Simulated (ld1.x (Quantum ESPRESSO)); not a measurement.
**Pseudopotential generation for S: TM, PBEsol, scalar-relativistic.**

- Element: sulfur
- Generator: ld1.x (Quantum ESPRESSO) 7.5
- Type: norm-conserving Troullier–Martins (Kleinman–Bylander form)
- Functional: PBEsol
- Relativity: scalar-relativistic
- Frozen core: [Ne]
- Valence charge: 6
- Reference configuration: 3s2 3p4
- Partial waves: 3s (bound): rc 1.30 bohr; 3p (bound): rc 1.65 bohr
- Local potential: all-electron potential smoothed inside 1.20 bohr (lloc = -1)
- Core correction: none

All-electron outer shells of the reference configuration (PBEsol, scalar-relativistic, ld1.x):

| shell | level (eV) | outermost node (bohr) | outermost maximum (bohr) |
| --- | --- | --- | --- |
| 2s | -211.24 | 0.13 | 0.39 |
| 2p | -156.32 | – | 0.33 |
| 3s | -17.19 | 0.60 | 1.40 |
| 3p | -6.98 | 0.58 | 1.61 |

(1) Estimate the cutoffs (Ry, on a coarse ladder) from which the occupation-weighted sum of valence levels, in a spherical-Bessel basis at the reference potential, stays within 10 and 1 mRy of its value at 400 Ry.

(2) Does the potential have ghost states?

(3) Which valence shell sets the plane-wave cutoff?

(4) Tests: 3s2 3p3; 3s2 3p2; 3s2 3p1; 3s1 3p4; 3s2 3p0; 3s2 3p4.3; 3s0 3p6. Which has the largest error in its energy relative to the reference configuration, and how large is it?

Results:

(1) 35 Ry and 60 Ry.

(2) No extra level below or beside the all-electron valence levels (s, p, d, f tested).

(3) 3s: its level needs 55 Ry to come within 1 mRy, against 25 Ry for 3p.

(4) 3s2 3p0, with +321 meV (all-electron minus pseudo) on +114.73 eV.

The run behind this took 4.3 s (wall time) on one thread (processor not recorded).
